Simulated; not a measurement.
## Two structures, one formula

The two ends of one reaction step of C3H10Si, singlet (PBE0-D4/def2-TZVP).

A:

```xyz
14
angstrom
Si -1.2775 0.6517 -0.1806
C 2.4383 -0.0269 0.3786
C -1.4989 0.5863 -1.8632
H 1.8406 0.0737 -0.5278
H -1.0351 1.9459 0.4990
C -1.3060 -0.8197 0.9543
H 3.4820 0.1867 0.1495
H 2.0847 0.6787 1.1310
H 2.3537 -1.0437 0.7619
H -1.6772 -0.3416 -2.3949
H -1.4729 1.4794 -2.4768
H -0.3558 -0.9164 1.4848
H -1.4797 -1.7322 0.3816
H -2.0964 -0.7220 1.7025
```

B:

| atom | x (Å) | y (Å) | z (Å) |
| --- | --- | --- | --- |
| Si1 | -0.1484 | 0.4337 | 0.1636 |
| C2 | 1.6939 | 0.2790 | 0.4670 |
| C3 | -0.5170 | 0.3288 | -1.6704 |
| H4 | -0.1972 | -0.6345 | -2.0776 |
| H5 | -0.6041 | 1.7654 | 0.6657 |
| C6 | -1.0757 | -0.9037 | 1.0918 |
| H7 | 2.2471 | 1.0634 | -0.0557 |
| H8 | 1.9263 | 0.3585 | 1.5319 |
| H9 | 2.0671 | -0.6865 | 0.1138 |
| H10 | -1.5871 | 0.4359 | -1.8644 |
| H11 | 0.0037 | 1.1153 | -2.2224 |
| H12 | -0.8829 | -0.8446 | 2.1659 |
| H13 | -0.7715 | -1.8974 | 0.7508 |
| H14 | -2.1543 | -0.8134 | 0.9400 |

Computed with an electronic-structure code (basis: def2-TZVPP); correlated methods freeze the cores. B3LYP uses VWN-RPA correlation.

Problem. Which structure is lower at CCSD(T), and by how much? (Judge from chemistry; the value comes from the calculation.)

Solution. The calculation gives: B, by 209.8 kJ/mol (electronic energy, against the other). By their contacts, A is a complex of C₂H₆Si (C=[SiH]C) + CH₄ and B is C₃H₁₀Si (C[SiH](C)C).

All methods give the same order:

```csv
method,E(B) − E(A) (kJ/mol)
SPW92,-224.1
PBE-D4,-203.1
BLYP-D4,-186.4
r2SCAN-D4,-214.8
B97M-V,-209.2
PBE0-D4,-220.8
B3LYP-D4,-202.7
r2SCAN0-D4,-226.3
BHLYP-D4,-220.7
CAM-B3LYP-D4,-215.5
wB97X-V,-226.5
wB97M-V,-217.4
B2PLYP,-205.2
PBE-QIDH,-229.4
RPA on PBE,-202.0
HF,-219.8
MP2,-217.4
CCSD,-214.6
CCSD(T),-209.8
```

No T1 diagnostic of these runs exceeds 0.012. The restricted Hartree–Fock reference is unstable towards an unrestricted one at one or more of these structures.

For scale, one of the runs: CCSD(T)/def2-TZVPP, 275 basis functions, launched by `dft run in.yaml --threads 4 --pin off --events-out ev --progress --plain --max-ram 9574MiB`. Time: 2.6 min of wall clock on 4 CPU threads of an Arm Neoverse V1; the host was shared. Peak host memory: 7.3 GiB.
